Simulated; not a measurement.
Isomers of C$_{2}$H$_{9}$AsSi, relaxed with PBE0-D4/def2-TZVP; electronic energies, one conformer each and not always the lowest. Functionals use def2-TZVPP; CBS adds triple-zeta CCSD(T) − MP2 to the MP2 limit of def2-TZVPP and def2-QZVPP.

Outer-core shells of As are correlated without core-valence functions. Scalar relativity is left out up to krypton. Spin–orbit coupling is left out.

**Question.** Order them by energy at frozen-core CCSD(T)/CBS, lowest first. (An estimate is asked.)
A. `CC[AsH][SiH3]`
B. `C[AsH]C[SiH3]`
C. `C[SiH2]C[AsH2]`
D. `[SiH3]CC[AsH2]`

**Answer.** C (0.0 kJ/mol), A (16.2 kJ/mol), B (25.6 kJ/mol), D (53.0 kJ/mol).

**Question.** How do MP2/CBS(def2), B2PLYP, HF/CBS(def2), ωB97M-V place them (kJ/mol, against `C[SiH2]C[AsH2]`)? (Best estimate.)

**Answer.** Computed: 
```json
{"isomer": "`CC[AsH][SiH3]`", "MP2/CBS(def2)": "17.0", "B2PLYP": "15.8", "HF/CBS(def2)": "16.9", "ωB97M-V": "21.3"}
{"isomer": "`C[AsH]C[SiH3]`", "MP2/CBS(def2)": "24.3", "B2PLYP": "24.4", "HF/CBS(def2)": "24.0", "ωB97M-V": "28.3"}
{"isomer": "`[SiH3]CC[AsH2]`", "MP2/CBS(def2)": "55.3", "B2PLYP": "52.3", "HF/CBS(def2)": "50.5", "ωB97M-V": "55.1"}
```

Wall times of runs on species here (13 atoms): PBE0-D4/def2-TZVPP single point (4 runs), 3.4 to 6 s each; CCSD(T)/def2-TZVPP single point (4 runs), 4 to 5.3 min each. They ran on 4 threads of various AMD EPYC and Arm Neoverse processors. The hosts were shared, and the program was a development build.
